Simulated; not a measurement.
The numbers below are computed, except where a source is named.
All-electron atom: the gold ion Au3+ in [Xe] 4f14 5d8. Level of theory: scalar-relativistic Kohn-Sham, RPBE, spin-polarised, spherical densities, finite nucleus; open shells are filled with parallel spins first (spin-orbit coupling, left out, can overturn this in heavy ions); Fermi nuclear charge, rms radius 5.4371 fm (a radial shooting solver on a logarithmic mesh with Libxc functionals).

Radial electron density D(r) = 4 pi r^2 rho(r):

r (bohr),D(r) (e/bohr),spin D(r)
0.003255,49.87,-0.000252
0.00379,58.70,-0.000293
0.004377,67.64,-0.000334
0.005095,77.35,-0.000378
0.005884,86.36,-0.000418
0.00685,95.10,-0.000457
0.007911,102.0,-0.000490
0.00921,107.1,-0.000520
0.01072,109.5,-0.000548
0.01238,109.0,-0.000573
0.01441,106.1,-0.000592
0.01665,102.0,-0.000576
0.01938,98.20,-0.000441
0.02238,97.13,-0.0000174
0.02606,100.6,0.00114
0.03009,109.2,0.00359
0.03503,122.5,0.00880
0.04078,136.6,0.0185
0.0471,146.1,0.0337
0.05483,147.7,0.0579
0.06332,140.3,0.0890
0.07372,127.2,0.127
0.08514,117.1,0.162
0.09911,116.1,0.182
0.1145,124.7,0.174
0.1333,135.6,0.127
0.1551,135.9,0.0553
0.1792,121.0,-0.00215
0.2086,96.33,-0.00128
0.2409,78.65,0.0850
0.2804,75.89,0.238
0.3238,84.02,0.357
0.377,89.61,0.355
0.4354,82.58,0.214
0.5069,64.11,0.0277
0.5901,44.22,-0.00886
0.6815,31.27,0.223
0.7933,24.61,0.726
0.9162,21.55,1.28
1.067,18.36,1.69
1.232,14.41,1.78
1.434,9.943,1.56
1.656,6.279,1.16
1.928,3.453,0.719
2.245,1.676,0.367
2.592,0.7426,0.162
3.018,0.2685,0.0560
3.485,0.08369,0.0165
4.057,0.01853,0.00333
4.686,0.003277,0.000517
5.455,0.0003645,0.0000474

D(r) has 4 maxima, at r = 0.0112, 0.0523, 0.144, 0.377 bohr, and minima at 0.0217, 0.0930, 0.265 bohr, inside which lie 1.88, 11.00, 29.94 electrons.

Time and hardware: the run behind this took 0.42 s (wall time) on one thread (processor not recorded).
